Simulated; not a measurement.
The numbers below are computed, except where a source is named.
Nd4+, configuration [Kr] 4d10 4f2 5s1.5 5p6 6p0.5 (fractional occupations, a model configuration).

Level of theory: Dirac Kohn-Sham, PBE, spin-unpolarised, spherical densities, finite nucleus; open shells are shared between the two j in proportion to 2j + 1; Fermi nuclear charge, rms radius 4.9123 fm (a radial shooting solver on a logarithmic mesh with Libxc functionals).

Energy parts (eV):
| part | energy |
|---|---|
| total | -261919.34 |
| kinetic | 282449.95 |
| electron-nucleus | -636910.91 |
| Hartree | 98558.19 |
| exchange-correlation | -6016.57 |

Orbitals (lengths in bohr, moments of r in powers of bohr; r(90%) holds 90 % of the orbital's charge):
| orbital | occ. | eigenvalue (eV) | r(90%) | <r> | <r^2> | <1/r> | small-component weight |
|---|---|---|---|---|---|---|---|
| 1s1/2 | 2 | -43412.19 | 0.0426 | 0.02363 | 0.0007600 | 66.04 | 4.95e-02 |
| 2s1/2 | 2 | -7065.869 | 0.156 | 0.1005 | 0.01198 | 15.63 | 1.08e-02 |
| 2p1/2 | 2 | -6687.756 | 0.139 | 0.08423 | 0.008752 | 15.61 | 1.09e-02 |
| 2p3/2 | 4 | -6167.806 | 0.147 | 0.09064 | 0.01000 | 14.03 | 1.02e-02 |
| 3s1/2 | 2 | -1578.698 | 0.391 | 0.2660 | 0.08096 | 5.663 | 3.35e-03 |
| 3p1/2 | 2 | -1417.209 | 0.384 | 0.2557 | 0.07599 | 5.577 | 3.29e-03 |
| 3p3/2 | 4 | -1313.440 | 0.402 | 0.2681 | 0.08334 | 5.181 | 3.10e-03 |
| 3d3/2 | 4 | -1032.111 | 0.375 | 0.2395 | 0.06763 | 5.050 | 2.98e-03 |
| 3d5/2 | 6 | -1009.696 | 0.380 | 0.2434 | 0.06970 | 4.950 | 2.92e-03 |
| 4s1/2 | 2 | -358.6810 | 0.868 | 0.6047 | 0.4126 | 2.364 | 1.05e-03 |
| 4p1/2 | 2 | -297.5359 | 0.901 | 0.6202 | 0.4373 | 2.261 | 9.86e-04 |
| 4p3/2 | 4 | -274.7112 | 0.940 | 0.6475 | 0.4765 | 2.130 | 9.22e-04 |
| 4d3/2 | 4 | -173.9606 | 1.04 | 0.6915 | 0.5537 | 1.919 | 7.74e-04 |
| 4d5/2 | 6 | -169.8673 | 1.05 | 0.7010 | 0.5688 | 1.887 | 7.57e-04 |
| 5s1/2 | 1.5 | -86.1467 | 1.98 | 1.389 | 2.156 | 0.9624 | 2.56e-04 |
| 5p1/2 | 2 | -68.1411 | 2.18 | 1.517 | 2.584 | 0.8718 | 2.16e-04 |
| 5p3/2 | 4 | -64.2659 | 2.27 | 1.582 | 2.809 | 0.8290 | 2.01e-04 |
| 4f5/2 | 0.857143 | -53.8809 | 1.47 | 0.8866 | 0.9759 | 1.426 | 4.57e-04 |
| 4f7/2 | 1.14286 | -53.3576 | 1.48 | 0.8933 | 0.9907 | 1.415 | 4.51e-04 |
| 6p1/2 | 0.166667 | -26.5500 | 4.67 | 3.326 | 12.29 | 0.3904 | 5.90e-05 |
| 6p3/2 | 0.333333 | -25.6651 | 4.82 | 3.433 | 13.09 | 0.3769 | 5.62e-05 |

The highest occupied level is 6p3/2 at -25.665 eV. The electron density at the nucleus is 4.536e+05 e/bohr^3. The density falls to 0.001 e/bohr^3 at r = 3.86 bohr. Summed over all electrons, <r^2> = 38.67 bohr^2, which gives a Langevin (diamagnetic) susceptibility term of -30.6 x 10^-6 cm^3/mol.

Run time: the calculation behind this took 0.16 s of wall time on one thread (processor not recorded).
